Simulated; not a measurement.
**Molecular dynamics of C2H5NOSi**

The input (input.yaml):

```yaml
crystal:
  periodic: [false, false, false]
  atoms:
    - { symbol: O, position_ang: [-0.298878, 1.445312, -1.703422] }
    - { symbol: C, position_ang: [-0.086241, 0.459152, -0.726808] }
    - { symbol: C, position_ang: [0.446091, -0.804311, -0.806352] }
    - { symbol: Si, position_ang: [0.190288, -1.018158, 0.977659] }
    - { symbol: "N", position_ang: [-0.65054, 0.634542, 0.663335] }
    - { symbol: H, position_ang: [-0.880161, 2.149563, -1.235173] }
    - { symbol: H, position_ang: [0.752485, -1.383183, -1.684241] }
    - { symbol: H, position_ang: [-0.646008, -2.164673, 1.501573] }
    - { symbol: H, position_ang: [1.360936, -1.040272, 1.875713] }
    - { symbol: H, position_ang: [0.035351, 1.420455, 1.135795] }
magnetization:
  spin_polarized: true
basis:
  gaussian: { orbitals: STO-3G }
hamiltonian:
  xc: pbe
md:
  timestep: 1.0
  n_steps: 100
  ensemble: nve
  temperature: 3000.0
  initial_velocities: maxwell_boltzmann
  seed: 301317
```

Launched with:

```bash
$ dft run input.yaml --threads 1 --pin off --max-ram 2048MiB --backend cpu --events-out ev --progress --plain --runs-dir out
```

It goes on from the last frame of an earlier run, with new velocities.

Output, in part (one step line in 4, the closing report, with atoms numbered from 0):

```
md step     0: t =     0.00 fs  T =  3000.0 K  F+E_penalty+E_count = -13392.49209310 eV  E_kin = 3.102240 eV  conserved = -13389.38985313 eV  (26 SCF iters)
md step     4: t =     4.00 fs  T =  1724.7 K  F+E_penalty+E_count = -13391.12256947 eV  E_kin = 1.783486 eV  conserved = -13389.33908336 eV  (29 SCF iters)
md step     8: t =     8.00 fs  T =  1327.1 K  F+E_penalty+E_count = -13390.72381375 eV  E_kin = 1.372345 eV  conserved = -13389.35146886 eV  (30 SCF iters)
md step    12: t =    12.00 fs  T =  1279.5 K  F+E_penalty+E_count = -13390.68356695 eV  E_kin = 1.323070 eV  conserved = -13389.36049727 eV  (31 SCF iters)
md step    16: t =    16.00 fs  T =  1112.7 K  F+E_penalty+E_count = -13390.50482499 eV  E_kin = 1.150670 eV  conserved = -13389.35415533 eV  (32 SCF iters)
md step    20: t =    20.00 fs  T =  1425.5 K  F+E_penalty+E_count = -13390.84266171 eV  E_kin = 1.474118 eV  conserved = -13389.36854399 eV  (32 SCF iters)
md step    24: t =    24.00 fs  T =  1324.2 K  F+E_penalty+E_count = -13390.71750613 eV  E_kin = 1.369312 eV  conserved = -13389.34819432 eV  (31 SCF iters)
md step    28: t =    28.00 fs  T =  1634.7 K  F+E_penalty+E_count = -13391.03708063 eV  E_kin = 1.690359 eV  conserved = -13389.34672165 eV  (31 SCF iters)
md step    32: t =    32.00 fs  T =  1942.6 K  F+E_penalty+E_count = -13391.36168297 eV  E_kin = 2.008843 eV  conserved = -13389.35284006 eV  (30 SCF iters)
md step    36: t =    36.00 fs  T =  1619.8 K  F+E_penalty+E_count = -13391.01461728 eV  E_kin = 1.675007 eV  conserved = -13389.33960990 eV  (29 SCF iters)
md step    40: t =    40.00 fs  T =  1734.4 K  F+E_penalty+E_count = -13391.15392948 eV  E_kin = 1.793511 eV  conserved = -13389.36041887 eV  (30 SCF iters)
md step    44: t =    44.00 fs  T =  1390.1 K  F+E_penalty+E_count = -13390.78673017 eV  E_kin = 1.437468 eV  conserved = -13389.34926266 eV  (30 SCF iters)
md step    48: t =    48.00 fs  T =  1418.7 K  F+E_penalty+E_count = -13390.82190996 eV  E_kin = 1.467042 eV  conserved = -13389.35486764 eV  (31 SCF iters)
md step    52: t =    52.00 fs  T =  1728.1 K  F+E_penalty+E_count = -13391.15863961 eV  E_kin = 1.786981 eV  conserved = -13389.37165832 eV  (30 SCF iters)
md step    56: t =    56.00 fs  T =  1494.2 K  F+E_penalty+E_count = -13390.89994915 eV  E_kin = 1.545086 eV  conserved = -13389.35486284 eV  (28 SCF iters)
md step    60: t =    60.00 fs  T =  1784.5 K  F+E_penalty+E_count = -13391.20734811 eV  E_kin = 1.845341 eV  conserved = -13389.36200741 eV  (30 SCF iters)
md step    64: t =    64.00 fs  T =  1874.0 K  F+E_penalty+E_count = -13391.29702830 eV  E_kin = 1.937874 eV  conserved = -13389.35915440 eV  (30 SCF iters)
md step    68: t =    68.00 fs  T =  1614.8 K  F+E_penalty+E_count = -13391.01764551 eV  E_kin = 1.669857 eV  conserved = -13389.34778847 eV  (30 SCF iters)
md step    72: t =    72.00 fs  T =  1391.0 K  F+E_penalty+E_count = -13390.78704020 eV  E_kin = 1.438363 eV  conserved = -13389.34867711 eV  (30 SCF iters)
md step    76: t =    76.00 fs  T =   996.3 K  F+E_penalty+E_count = -13390.36761778 eV  E_kin = 1.030287 eV  conserved = -13389.33733033 eV  (31 SCF iters)
md step    80: t =    80.00 fs  T =  1373.7 K  F+E_penalty+E_count = -13390.78068824 eV  E_kin = 1.420526 eV  conserved = -13389.36016260 eV  (31 SCF iters)
md step    84: t =    84.00 fs  T =  1690.9 K  F+E_penalty+E_count = -13391.11174590 eV  E_kin = 1.748576 eV  conserved = -13389.36316965 eV  (31 SCF iters)
md step    88: t =    88.00 fs  T =  1757.6 K  F+E_penalty+E_count = -13391.16985103 eV  E_kin = 1.817483 eV  conserved = -13389.35236757 eV  (31 SCF iters)
md step    92: t =    92.00 fs  T =  1994.4 K  F+E_penalty+E_count = -13391.41296350 eV  E_kin = 2.062400 eV  conserved = -13389.35056339 eV  (30 SCF iters)
md step    96: t =    96.00 fs  T =  1939.3 K  F+E_penalty+E_count = -13391.35466320 eV  E_kin = 2.005415 eV  conserved = -13389.34924850 eV  (29 SCF iters)
md step   100: t =   100.00 fs  T =  1639.3 K  F+E_penalty+E_count = -13391.05320509 eV  E_kin = 1.695153 eV  conserved = -13389.35805205 eV  (28 SCF iters)
Total energy: -13391.05322785 eV, -492.1121293415 hartree
Atom 0 at    -0.360247     1.283181    -1.740161 Å, force     1.316868    -0.421588    -0.555172 eV/Å
Atom 1 at    -0.001674     0.580996    -0.563294 Å, force     0.070464    -0.665297    -4.363869 eV/Å
Atom 2 at     0.507880    -0.675629    -0.851931 Å, force    -0.115543    -2.872995     1.610704 eV/Å
Atom 3 at     0.141891    -1.105356     0.909227 Å, force     3.294808     2.950729     1.226933 eV/Å
Atom 4 at    -0.601224     0.790161     0.752606 Å, force     0.623743    -2.165808     1.990880 eV/Å
Atom 5 at    -0.886905     2.041188    -1.399563 Å, force    -1.486375     2.453262     0.925777 eV/Å
Atom 6 at     0.634615    -1.463845    -1.707517 Å, force    -0.355198     2.587948     1.107499 eV/Å
Atom 7 at    -0.637049    -2.200913     1.348826 Å, force    -1.037198    -0.766627     0.346536 eV/Å
Atom 8 at     1.469157    -1.063664     1.781762 Å, force    -2.090180    -0.081964    -0.865590 eV/Å
Atom 9 at    -0.063948     1.524345     1.414167 Å, force    -0.221389    -1.017660    -1.423699 eV/Å
Dipole moment:    -0.040912     0.075905     0.272879 e Å
```

All steps were run. The conserved energy wandered by up to 6.1 meV per atom (net 3.2 meV per atom), which is poor conservation. Over the second half the temperature averaged 0.55 of the 3000 K drawn at the start: a run that starts near a minimum puts about half its kinetic energy into the potential. A run of 0.1 ps of so small a system gives no equilibrium averages. Limits of this set-up: minimal basis.

The same pairs are bonded in the first frame and the last. Pairs count as bonded within 1.25 times the sum of covalent radii (0.12 Å more for H–H).

Last frame:

```xyz
10
Properties=species:S:1:pos:R:3
O -0.360 1.283 -1.740
C -0.002 0.581 -0.563
C 0.508 -0.676 -0.852
Si 0.142 -1.105 0.909
N -0.601 0.790 0.753
H -0.887 2.041 -1.400
H 0.635 -1.464 -1.708
H -0.637 -2.201 1.349
H 1.469 -1.064 1.782
H -0.064 1.524 1.414
```

Time of the run: 7.7 min on 1 thread of Arm Neoverse N1, on a shared host, peak memory 0.11 GiB.
